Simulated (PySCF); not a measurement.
**A survey of $^{19}$F NMR shifts**

One averaged value for each set of equivalent atoms, relativity neglected, no solvent model, a single conformation. GFN2-xTB structure; NMR shieldings at PBE0/pcSseg-1/GIAO; PySCF 2.14.

Shieldings were converted by a linear fit to measured shifts: $^{19}$F: δ = 146.13 − 0.903σ +14.6 on sp3 carbon (rms 6.0 ppm, 223 shifts, 7.0 ppm with the 5 outliers that the fit left out vs CFCl3, solution or neat liquid). Occasional misses reach two or three times the rms, and more in compound classes unlike the fitted ones.

Problem. Give the $^{19}$F shifts of `C[C@@H](F)[Si](N)(N)CF`, `CC[C@@H]1CC(F)=C(F)[S@]1=O`, `C#CP(C)C(F)=C(F)F`, `O[C@]1(C(F)F)CCC(=S)C1`, `C/C(=C\C(F)(F)F)[SiH](N)N`.

Solution. 
| compound | environment | δ (ppm) |
| --- | --- | --- |
| [CH3:1][C@@H:2]([F:3])[Si:4]([NH2:5])([NH2:6])[CH2:7][F:8] | F3: fluorine on an sp3 carbon | -224.9 |
| [CH3:1][C@@H:2]([F:3])[Si:4]([NH2:5])([NH2:6])[CH2:7][F:8] | F8: fluorine on an sp3 carbon | -282.5 |
| [CH3:1][CH2:2][C@@H:3]1[CH2:4][C:5]([F:6])=[C:7]([F:8])[S@:9]1=[O:10] | F6: vinylic fluorine | -129.1 |
| [CH3:1][CH2:2][C@@H:3]1[CH2:4][C:5]([F:6])=[C:7]([F:8])[S@:9]1=[O:10] | F8: vinylic fluorine | -153.9 |
| [CH:1]#[C:2][P:3]([CH3:4])[C:5]([F:6])=[C:7]([F:8])[F:9] | F9: vinylic fluorine | -87.2 |
| [CH:1]#[C:2][P:3]([CH3:4])[C:5]([F:6])=[C:7]([F:8])[F:9] | F8: vinylic fluorine | -105.9 |
| [CH:1]#[C:2][P:3]([CH3:4])[C:5]([F:6])=[C:7]([F:8])[F:9] | F6: vinylic fluorine | -195.6 |
| [OH:1][C@:2]1([CH:3]([F:4])[F:5])[CH2:6][CH2:7][C:8](=[S:9])[CH2:10]1 | F4: fluorine of a CF2 group | -128.8 |
| [OH:1][C@:2]1([CH:3]([F:4])[F:5])[CH2:6][CH2:7][C:8](=[S:9])[CH2:10]1 | F5: fluorine of a CF2 group | -136.7 |
| C/C(=C\C(F)(F)F)[SiH](N)N | fluorine of a CF3 group (×3) | -57.8 |

Problem. Match the shifts -49.0, -58.8, -76.1 ppm to `C#CC1=C(C(F)(F)F)C1=C`, `C#C/C=C/C#CC(F)(F)F`, `CC/C(=N\[SiH2]N)C(F)(F)F`.

Solution. -49.0: C#C/C=C/C#CC(F)(F)F (fluorine of a CF3 group); -58.8: C#CC1=C(C(F)(F)F)C1=C (fluorine of a CF3 group); -76.1: CC/C(=N\[SiH2]N)C(F)(F)F (fluorine of a CF3 group).

Run times: 8 timed runs behind this (PBE0/pcSseg-1 NMR shielding; inputs of 13 to 19 atoms) took 22 s to 2.3 min of wall time each (median 41 s), on one thread of various Arm Neoverse and Intel Xeon processors (where recorded). Some hosts were shared with other jobs, which can slow a run.
